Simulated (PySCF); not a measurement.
# Finite-field polarisability of Se⁺ (selenium, charge +1)

[Ar] 3d10 4s2 4p3, high-spin 4S determinant. All numbers are calculated (PySCF 2.14, no relativity, point nucleus, in def2-QZVPPD (12s8p5d4f1g, 98 functions)). Frozen: [Ar] 3d10. Energy changes in a uniform field (μhartree):

```csv
axis,F (au),HF,MP2,CCSD,CCSD(T)
x,0.0037,-98.508,-96.887,-97.014,-97.021
x,0.0074,-394.111,-387.632,-388.139,-388.169
```

(1) Derive α along x at CCSD(T) from the two fields.

(2) And the mean polarisability at each level?

## Answers

(1) With ΔE = −αF²/2 − γF⁴/24, α = −(16 ΔE(F) − ΔE(2F))/(6F²) = 14.17 bohr³.

(2) HF 14.39, MP2 14.15, CCSD 14.17, CCSD(T) 14.17 bohr³.
